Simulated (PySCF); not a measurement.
# Finite-field polarisability of Kr⁺ (krypton, charge +1)

[Ar] 3d10 4s2 4p5, 2P determinant. All numbers are calculated (PySCF 2.14, the spin-free X2C one-electron Hamiltonian (Gaussian nucleus), in aug-cc-pVTZ-DK). Frozen: [Ar] 3d10. Energy changes in a uniform field (μhartree):

```
axis  F (au)        HF       MP2      CCSD   CCSD(T)
   x  0.0044   -98.872   -99.643   -99.458   -99.605
   x  0.0088  -395.526  -398.612  -397.872  -398.462
   y  0.0043   -98.875  -100.184  -100.055  -100.292
   y  0.0086  -395.572  -400.813  -400.297  -401.246
```

By symmetry the remaining axis equals y.

**Question.** Derive α along x at CCSD(T) from the two fields.

**Answer.** With ΔE = −αF²/2 − γF⁴/24, α = −(16 ΔE(F) − ΔE(2F))/(6F²) = 10.29 bohr³.

**Question.** And the mean polarisability at each level?

**Answer.** The components xx, yy, zz at CCSD(T) are 10.29, 10.85, 10.85, the third axis being equal by symmetry to one of the two computed. Means: HF 10.53, MP2 10.66, CCSD 10.64, CCSD(T) 10.66 bohr³.

The PySCF run behind this took 10 s of wall time on one thread of Arm Neoverse V2. The host was shared, so the time is rough. Work shared with other runs, such as the integrals, isn't counted.
